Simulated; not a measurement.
Reactions of CH9AlOSi2 (`C[SiH]([AlH2])O[SiH3]`).

Calculated with an electronic-structure code (gas phase, PBE0-D4/def2-TZVP geometries, no zero-point term in ΔE). CCSD(T)/CBS adds triple-zeta CCSD(T) − MP2 to the extrapolated MP2 energy (def2 sets, frozen cores). This one scheme is used for every species. DFT in def2-TZVPP. B3LYP here is the variant with VWN-RPA as its local correlation; programs differ in this. For Ti outer-core shells are correlated without core-valence functions, which leaves a few kJ/mol of doubt a bond. Scalar relativity is left out up to krypton. Each species was taken in one conformer, which may not be the lowest.

```json
{"reaction": "`C[SiH]([AlH2])O[SiH3]` + `C=C[SiH](F)F` → `C=C[SiH](C)O[SiH3]` + `F[SiH](F)[AlH2]`", "B3LYP-D4 (kJ/mol)": "2", "r2SCAN-D4 (kJ/mol)": "5", "ωB97X-V (kJ/mol)": "3", "MP2/CBS(def2) (kJ/mol)": "3", "CCSD(T)/CBS(def2) (kJ/mol)": "4"}
{"reaction": "`C[SiH]([AlH2])O[SiH3]` + `O[SiH2][AlH2]` → `[AlH2][O][SiH2][AlH2]` + `C[SiH2]O[SiH3]`", "B3LYP-D4 (kJ/mol)": "-180", "r2SCAN-D4 (kJ/mol)": "-178", "ωB97X-V (kJ/mol)": "-176", "MP2/CBS(def2) (kJ/mol)": "-188", "CCSD(T)/CBS(def2) (kJ/mol)": "-179"}
{"reaction": "`C[SiH]([AlH2])O[SiH3]` + `BCO[SiH3]` → `BCO[SiH2][AlH2]` + `C[SiH2]O[SiH3]`", "B3LYP-D4 (kJ/mol)": "-3", "r2SCAN-D4 (kJ/mol)": "-6", "ωB97X-V (kJ/mol)": "-3", "MP2/CBS(def2) (kJ/mol)": "-3", "CCSD(T)/CBS(def2) (kJ/mol)": "-3"}
{"reaction": "`C[SiH]([AlH2])O[SiH3]` + `[OH][Ti]([SH])([Cl])[Cl]` → `C[S][Ti]([OH])([Cl])[Cl]` + `[AlH2][SiH2]O[SiH3]`", "B3LYP-D4 (kJ/mol)": "49", "r2SCAN-D4 (kJ/mol)": "53", "ωB97X-V (kJ/mol)": "51", "MP2/CBS(def2) (kJ/mol)": "48", "CCSD(T)/CBS(def2) (kJ/mol)": "49"}
{"reaction": "`C[SiH]([AlH2])O[SiH3]` + `C1N[SiH2]1` → `[AlH2][N]1C[SiH2]1` + `C[SiH2]O[SiH3]`", "B3LYP-D4 (kJ/mol)": "-134", "r2SCAN-D4 (kJ/mol)": "-132", "ωB97X-V (kJ/mol)": "-130", "MP2/CBS(def2) (kJ/mol)": "-146", "CCSD(T)/CBS(def2) (kJ/mol)": "-134"}
```

Largest T1 diagnostic: 0.026, for `[OH][Ti]([SH])([Cl])[Cl]`, so its coupled-cluster energy is less sure.

Wall times of runs on species here (7 to 16 atoms): PBE0-D4/def2-TZVPP single point (14 runs), 2.4 to 8 s each on 2 to 4 threads, plus one NVIDIA H100 GPU for 2 of the runs; PBE0-D4/def2-TZVP vibrational analysis (10 runs), 72 s to 7.6 min each on 2 to 4 threads, plus one NVIDIA H100 GPU for one of the runs. They ran on various AMD EPYC, Arm Neoverse and Intel Xeon processors (where recorded). Some hosts and some GPUs were shared, and the program was a development build.
